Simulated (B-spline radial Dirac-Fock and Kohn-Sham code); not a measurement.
Model: Dirac-Fock energy differences between relaxed states, corrected for Breit and QED terms. Program: a B-spline atomic structure program. Free atoms and ions in their tabulated ground configurations, energies from the vacuum level.

Question: Order these levels by binding energy, lowest first.
A. Kr 3d3/2
B. Hf³⁺ 4f5/2
C. Lu³⁺ 4f7/2
D. U⁵⁺ 5f
E. W³⁺ 4f5/2
F. V⁺ 3s

Answer: C (41.29 eV), B (51.94 eV), D (60.72 eV), E (72.23 eV), F (85.75 eV), A (93.42 eV).

Values without a named source are computed, but for edge energies of neutral atoms, which are taken from tables.
